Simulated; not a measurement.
Results of a calculation; reference values are marked as such.
Spin polarisation of the 5f11 shell in the einsteinium ion Es+. Start: [Rn] 5f(up 5.5, down 5.5) 7s(up 0.5, down 0.5); electrons of 5f are moved from spin down to spin up, other shells keep equal spins. Level of theory: scalar-relativistic Kohn-Sham, PBE, spin-polarised, spherical densities, finite nucleus; Fermi nuclear charge, rms radius of each element as measured or else 0.836 A^(1/3) + 0.57 fm (a radial shooting solver on a logarithmic mesh with Libxc functionals).

moment (Bohr magnetons)  E - E(0) (eV)  e(5f up) (eV)  e(5f down) (eV)  7s down minus up (eV)  6p down minus up (eV)
0                                0.000        -11.279          -11.279                  0.000                  0.000
0.75                            -0.079        -11.486          -11.062                  0.046                  0.272
1.5                             -0.317        -11.682          -10.836                  0.093                  0.544
2.25                            -0.714        -11.869          -10.600                  0.139                  0.816
3                               -1.270        -12.047          -10.353                  0.186                  1.090

At moment 3 the spin-polarisation energy is -1.270 eV and the 5f exchange splitting 1.693 eV, that is 0.564 eV per Bohr magneton; E = -I m^2/4 would give I = 0.564 eV.

Timing: 5 timed runs behind this took 0.34 s of wall time each, on one thread (processor not recorded).
